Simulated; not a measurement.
# Cost against result

Saddle point of CH13ClGe4, singlet (CH₁₂Ge₄ ([CH3][Ge]([GeH3])([GeH3])[GeH3]) + HCl → CH₉ClGe₃ ([CH3][Ge]([Cl])([GeH3])[GeH3]) + GeH₄; bonds formed: Ge1–Cl7, Ge2–H6; bonds broken: Ge1–Ge2, H6–Cl7), PBE0-D4/def2-TZVP structure:

```xyz
19
angstrom
Ge -0.3431 -0.0611 -0.3133
Ge 1.9990 -0.1144 1.3737
Ge -0.2584 1.8208 -1.8353
Ge -2.2723 -0.5772 1.0560
C 0.5147 -1.6775 -1.0627
H 0.6089 0.7514 1.0100
Cl -0.6294 2.2625 1.4092
H 2.4708 0.8596 2.4534
H 1.6747 -1.4995 1.9413
H 2.9749 -0.1988 0.1958
H -1.5570 2.6160 -1.7170
H 0.9783 2.6604 -1.5072
H -0.1122 1.2603 -3.2712
H -2.8126 -1.9579 0.6112
H -1.8230 -0.6721 2.5159
H -3.3395 0.4935 0.8384
H 0.6493 -2.4670 -0.3234
H -0.1871 -2.0388 -1.8220
H 1.4639 -1.4599 -1.5527
```

Barriers are electronic and count from the start structure reached by relaxing down the imaginary mode.

Basis: as named in each row; cores frozen in the correlated methods. Filled d shells of the heavier atoms are correlated. The def2 sets are not built for correlating such inner shells, so the correlated values are less sure here. B3LYP uses VWN-RPA correlation. Extrapolation: Hartree–Fock as exp(−7.88 √X), correlation as X^−2.97.

Times are rough, for one single point on 5 threads of a shared host (AMD EPYC 7R13), with one NVIDIA H100 (or a share of it) where marked.

The estimate by CCSD(T) at an estimated basis limit (MP2 extrapolated from triple and quadruple zeta, plus CCSD(T) − MP2 in triple zeta) is 1.677 eV.

```
      method       basis   time (s)  barrier (eV)  method less estimate
          HF      STO-3G          1         3.298                 1.621
      PBE-D4      STO-3G          2         2.253                 0.576
       SPW92    def2-SVP          2         1.341                -0.336
      PBE-D4    def2-SVP          3         1.486                -0.192
    B3LYP-D4       6-31G          4         1.350                -0.327
    BHLYP-D4  def2-TZVPP   5 (H100)         1.739                 0.062
  r2SCAN0-D4  def2-TZVPP   5 (H100)         1.658                -0.019
     CCSD(T)    def2-SVP   6 (H100)         2.044                 0.367
     BLYP-D4  def2-TZVPP   6 (H100)         1.479                -0.199
     PBE0-D4    def2-SVP          6         1.650                -0.028
CAM-B3LYP-D4  def2-TZVPP   6 (H100)         1.713                 0.035
      PBE-D4  def2-TZVPP   7 (H100)         1.465                -0.212
     PBE0-D4  def2-TZVPP   7 (H100)         1.615                -0.063
    B3LYP-D4  def2-TZVPP   7 (H100)         1.608                -0.069
    PBE-QIDH  def2-TZVPP   7 (H100)         1.730                 0.053
     wB97M-V  def2-TZVPP   8 (H100)         1.673                -0.005
      B2PLYP  def2-TZVPP   8 (H100)         1.713                 0.036
       SPW92  def2-TZVPP   8 (H100)         1.312                -0.365
     wB97X-V  def2-TZVPP   9 (H100)         1.734                 0.057
   r2SCAN-D4  def2-TZVPP  10 (H100)         1.539                -0.138
  RPA on PBE  def2-TZVPP  10 (H100)         1.831                 0.154
      B97M-V  def2-TZVPP  11 (H100)         1.574                -0.104
         MP2  def2-QZVPP  12 (H100)         1.697                 0.019
     wB97M-V    def2-SVP         17         1.739                 0.062
     CCSD(T)  def2-TZVPP  46 (H100)         1.817                 0.140
```

All methods are single points on the PBE0-D4 structures.

T1 diagnostic: at most 0.013.

Labels in which every atom is bracketed show which atoms are joined, not bond orders.
